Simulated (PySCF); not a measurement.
Geometries of 2 isomers of C3H8Ge, from PBE0-D3(BJ)/def2-SVP geometry optimisation, gas phase (PySCF 2.14.0). One conformer each, no zero-point energy, no frequencies.

Problem. Which is lower in electronic energy at this level?
A.
```xyz
12
angstrom
Ge     1.581   -0.084    0.065
C     -0.229   -0.492   -0.498
C     -1.264   -0.917    0.512
C     -1.365    0.428   -0.133
H      2.436   -1.363    0.161
H      1.508    0.576    1.458
H      2.262    0.892   -0.916
H     -0.304   -0.968   -1.481
H     -1.978   -1.690    0.216
H     -0.977   -0.963    1.567
H     -2.151    0.590   -0.876
H     -1.149    1.310    0.478
```
B.
```xyz
12
angstrom
C     -0.949    0.351    0.425
C     -0.707   -0.881   -0.481
Ge     1.235   -0.572   -0.258
C      0.381    1.129    0.285
H     -1.070    0.018    1.469
H     -1.852    0.935    0.174
H     -0.999   -0.689   -1.525
H     -1.169   -1.824   -0.157
H      1.882   -1.362    0.899
H      2.163   -0.606   -1.490
H      0.725    1.674    1.175
H      0.363    1.827   -0.568
```

Solution. B. That is `[CH2]1[GeH2][CH2]C1`, 7.3 kcal/mol below the other.

```json
{"SMILES": "C1[CH2][GeH2][CH2]1", "atoms numbered as above": "[CH2:1]1[CH2:2][GeH2:3][CH2:4]1", "E (Eh)": "-2195.35829", "relative (kcal/mol)": "0.0", "relative (kJ/mol)": "0.0", "dipole (D)": "0.34"}
{"SMILES": "[GeH3][CH]1CC1", "atoms numbered as above": "[GeH3:1][CH:2]1[CH2:3][CH2:4]1", "E (Eh)": "-2195.34666", "relative (kcal/mol)": "7.3", "relative (kJ/mol)": "30.5", "dipole (D)": "0.81"}
```

As drawn, the lower has a four-membered ring, which the higher lacks; the higher has a three-membered ring, which the lower lacks.

Timing: of two timed runs behind this (PBE0-D3(BJ)/def2-SVP geometry optimisation; inputs of 12 atoms), the shorter needed 19 s of wall time and the longer 38 s, on one thread of Arm Neoverse V2 (where recorded). Some hosts were shared with other jobs, which can slow a run.
